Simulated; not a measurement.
Task: Th II, 89 electrons, occupied as [Rn] 6d1 7s2 (the NIST ground configuration). Calculated with a radial shooting solver on a logarithmic mesh with Libxc functionals: scalar-relativistic Kohn-Sham, MS2 meta-GGA, spin-polarised, spherical densities, finite nucleus; open shells are filled with parallel spins first (spin-orbit coupling, left out, can overturn this in heavy ions); meta-GGA in the generalised Kohn-Sham scheme; Fermi nuclear charge, rms radius 5.7848 fm. Some entries of the table are withheld. Estimate them.

orbital  occ.  eigenvalue (eV)  <1/r> (bohr^-1)
1s down     1        -109984.8            117.9
1s up       1        -109984.8            117.9
2s up       1        -20415.14            27.80
2s down     1        -20415.13            27.80
2p up       3        -17089.03            23.49
2p down     3        -17089.02            23.49
3s down     1        -5128.212            10.27
3s up       1        -5128.211            10.27
3p up       3        -4197.278            9.046
3p down     3        -4197.276            9.046
3d up       5        -3360.488            8.410
3d down     5        -3360.478            8.410
4s up       1        -1298.935            4.466
4s down     1        -1298.920            4.466
4p up       3        -993.9076            3.955
4p down     3        -993.8947            3.955
4d up       5        -676.4807            3.571
4d down     5        -676.4646            3.571
4f up       7        -337.5803            3.220
4f down     7        -337.5628            3.220
5s up       1        -291.4606            1.985
5s down     1        -291.3851            1.985
5p up       3        -199.1356            1.720
5p down     3        -199.0607            1.720
5d up       5         -98.8608            1.420
5d down     5         -98.7873            1.420
6s up       1         -53.3477           0.8524
6s down     1         -53.2407           0.8540
6p up       3         -30.9039              (1)
6p down     3         -30.5933              (2)
7s up       1         -10.2961           0.3410
7s down     1          -9.8582           0.3321
6d up       1          -9.8378              (3)
6d down     0          -9.1660              (4)

Result: 
(1) 6p up <1/r> (bohr^-1): 0.6890
(2) 6p down <1/r> (bohr^-1): 0.6937
(3) 6d up <1/r> (bohr^-1): 0.4484
(4) 6d down <1/r> (bohr^-1): 0.4477

The calculation behind this took 0.38 s of wall time on one thread (processor not recorded).
